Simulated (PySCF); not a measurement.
Ligands exchanged one at a time, In Cl-N(CH3)2. Gas-phase values, no solvent. One relaxed conformer stands for each flexible species; it need not be the lowest. Strings in code marks are SMILES.

The four lowest singlet excitations (Tamm–Dancoff). Calculation: PBE-D3(BJ)/def2-TZVP // PBE0-D3(BJ)/def2-SVP (PySCF 2.14.0). Excitations are Tamm–Dancoff values on a coarser integration grid. The basis has no diffuse functions, so Rydberg states are missing or too high.

| state | energy (eV) | wavelength (nm) | oscillator strength |
|---|---|---|---|
| S1 | 4.18 | 297 | 0.000 |
| S2 | 4.32 | 287 | 0.000 |
| S3 | 4.32 | 287 | 0.000 |
| S4 | 4.39 | 282 | 0.032 |

Name which member gives these states.
A) `C[N](C)[In]([Cl])[Cl]` (C–N–In–Cl torsion 180°)
B) `C[N](C)[In]([Cl])[N](C)C` (C–N–In–Cl torsion -4°, Cl–In–N–C torsion 4°)
C) `C[N](C)[In]([N](C)C)[N](C)C`
D) `[Cl][In]([Cl])[Cl]`

D, `[Cl][In]([Cl])[Cl]`
